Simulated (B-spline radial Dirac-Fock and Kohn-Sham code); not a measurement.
# X-ray scattering factor of Re⁵⁸⁺

System: rhenium as Re⁵⁸⁺, [Ne] 3s2 3p5.

Input file task.json (cfg lists n, l and occupation; rrms is the nuclear radius in fm):

```json
{"items": [{
  "Z": 75,
  "q": 58,
  "cfg": [[1, 0, 2], [2, 0, 2], [2, 1, 6], [3, 0, 2], [3, 1, 5]],
  "A": 187,
  "rrms": 5.3698,
  "do": ["scatter"],
  "s": [0.0, 0.04, 0.05, 0.06, 0.08, 0.1, 0.12, 0.15, 0.19, 0.25, 0.31, 0.39, 0.49, 0.62, 0.79, 1.0, 1.26, 1.59, 2.01, 2.54, 3.2, 4.05, 5.11],
  "pz": [0, 0.1, 0.2, 0.3, 0.4, 0.5, 0.6, 0.8, 1.0, 1.2, 1.4, 1.6, 1.8, 2.0, 2.5, 3.0, 4.0, 5.0, 7.0, 10.0, 15.0, 20.0, 30.0, 40.0, 60.0, 100.0],
  "hv_scatter": [5000, 20000, 30000, 50000, 100000, 200000, 500000, 1000000]
}]}
```

Launch: `python xray_run.py task.json out`

Model: Dirac-Fock densities. Program: a radial atomic solver. f₀ is the Fourier transform of the spherical electron density, S the Waller-Hartree incoherent function, and s = sin θ/λ.

```
s (Å⁻¹)      f₀       S
      0  17.000   0.000
   0.04  16.996   0.004
   0.05  16.994   0.007
   0.06  16.992   0.010
   0.08  16.985   0.017
    0.1  16.977   0.026
   0.12  16.967   0.038
   0.15  16.948   0.059
   0.19  16.917   0.095
   0.25  16.857   0.163
   0.31  16.781   0.250
   0.39  16.656   0.391
   0.49  16.461   0.608
   0.62  16.151   0.950
   0.79  15.657   1.482
      1  14.933   2.235
   1.26  13.914   3.245
   1.59  12.528   4.535
   2.01  10.802   6.039
   2.54   8.942   7.608
    3.2   7.282   9.100
   4.05   5.984  10.516
   5.11   4.931  11.852
```

f₀ starts at the number of electrons, 17, and has fallen to half at s ≈ 2.72 Å⁻¹. The sum of ⟨r²⟩ over the electrons is 0.3125 bohr².

Values without a named source are computed, but for edge energies of neutral atoms, which are taken from tables.
